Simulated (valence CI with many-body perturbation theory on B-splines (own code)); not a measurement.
Results of a calculation; reference values are marked as such.
## Ladder of approximations for Mt75+

Level of theory: configuration interaction combined with many-body perturbation theory (CI+MBPT): six valence electrons over a frozen Dirac-Fock core [Ar] 3d10, a basis of 9 s, 9 p, 8 d, 6 f, 3 g, 1 h functions for each j, with the one-electron correlation potential Σ1, the two-electron term Σ2, the three-electron term Σ3, Breit, model QED; selected CI, second order for the rest, scaled by the run's own slope (own B-spline code, finite nucleus).

The last digits are not significant, and no measured levels were compared; by estimate large intervals hold to a few tenths of a per cent, small ones and those within an open d or f shell to about a per cent. Among the levels kept, up to 890 cm⁻¹ of a level comes from second order outside the variational space, and about a tenth of that is noise between levels of different J, which matters for small intervals.

Each rung adds one term. CI alone is the Dirac-Coulomb CI over the frozen core; QED comes last and gives the full result, which names the levels. Energies are above (4s^2 4p1/2^2 4p3/2^2) J=2 on the same rung, in eV.

Levels are named by their leading jj configuration (3d3/2^4 stands for four electrons in 3d with j = 3/2), which in mixed levels can hold well under half, so a name can repeat and another be missing.

```csv
Level,CI alone
(4s^2 4p1/2^2 4p3/2^2) J=0,15.37
(4s^2 4p1/2^2 4p3/2 4d3/2) J=2,289.25
(4s^2 4p1/2^2 4p3/2 4d3/2) J=0,294.33
(4s^2 4p1/2^2 4p3/2 4d3/2) J=1,296.42
(4s^2 4p1/2^2 4p3/2 4d3/2) J=3,296.86
(4s^2 4p1/2^2 4p3/2 4d5/2) J=4,440.75
(4s^2 4p1/2^2 4p3/2 4d5/2) J=2,449.72
(4s^2 4p1/2^2 4p3/2 4d5/2) J=3,467.24
(4s^2 4p1/2^2 4p3/2 4d5/2) J=1,473.79
(4s^2 4p1/2^2 4d3/2^2) J=2,584.35
(4s^2 4p1/2^2 4d3/2^2) J=0,600.77
(4s^2 4p1/2^2 4d3/2 4d5/2) J=3,741.34
(4s^2 4p1/2^2 4d3/2 4d5/2) J=4,744.10
(4s^2 4p1/2^2 4d3/2 4d5/2) J=2,748.82
(4s^2 4p1/2^2 4d3/2 4d5/2) J=1,754.07
(4s^2 4p1/2^2 4p3/2 4f5/2) J=3,768.55
```

Q: What do these energies become with core correlation, Breit and QED?

A: (4s^2 4p1/2^2 4p3/2^2) J=0 15.42 (+0.052); (4s^2 4p1/2^2 4p3/2 4d3/2) J=2 286.51 (-2.745); (4s^2 4p1/2^2 4p3/2 4d3/2) J=0 291.88 (-2.448); (4s^2 4p1/2^2 4p3/2 4d3/2) J=1 293.56 (-2.859); (4s^2 4p1/2^2 4p3/2 4d3/2) J=3 293.83 (-3.027); (4s^2 4p1/2^2 4p3/2 4d5/2) J=4 436.11 (-4.637); (4s^2 4p1/2^2 4p3/2 4d5/2) J=2 444.83 (-4.885); (4s^2 4p1/2^2 4p3/2 4d5/2) J=3 461.58 (-5.658); (4s^2 4p1/2^2 4p3/2 4d5/2) J=1 468.65 (-5.139); (4s^2 4p1/2^2 4d3/2^2) J=2 578.78 (-5.573); (4s^2 4p1/2^2 4d3/2^2) J=0 595.37 (-5.400); (4s^2 4p1/2^2 4d3/2 4d5/2) J=3 733.78 (-7.559); (4s^2 4p1/2^2 4d3/2 4d5/2) J=4 736.66 (-7.438); (4s^2 4p1/2^2 4d3/2 4d5/2) J=2 741.12 (-7.697); (4s^2 4p1/2^2 4d3/2 4d5/2) J=1 746.39 (-7.675); (4s^2 4p1/2^2 4p3/2 4f5/2) J=3 761.20 (-7.346).

Q: How does the ionisation energy move along the ladder, and which term matters most?

A: CI alone 6042.2, + Σ1 6043.9, + Σ2 6045.0, + Σ3 6044.2, + Breit 6038.0, + QED 6036.6 eV. The largest step is Breit, -6.2 eV. NIST lists 6030 ± 100 eV (theoretical).

Time and hardware: the run behind this took 12 min of wall time on one thread of Intel Xeon at 2.3 GHz. The host was shared with other jobs, which can slow a run.
